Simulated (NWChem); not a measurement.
|  | SMILES | formula | geometry optimised at |
|---|---|---|---|
| A | [SH][Ga]([SH])[SH] | GaH3S3 | PBE0/def2-SVP |
| B | [OH][GaH][OH] | GaH3O2 | PBE0/def2-SVP |
| C | [InH]([OH])[OH] | InH3O2 | PBE0/def2-SVP |
| D | [InH]([OH])[NH2] | InNH4O | PBE0/def2-SVP |

Question: Rank by vertical ionisation energy (ΔSCF), lowest first, as NWChem gives it at B3LYP/def2-SVP; def2 core potentials past Kr. Flexible species stand in one conformer each, which need not be the lowest.

Answer: D (9.06 eV), A (9.32 eV), C (10.18 eV), B (10.82 eV)
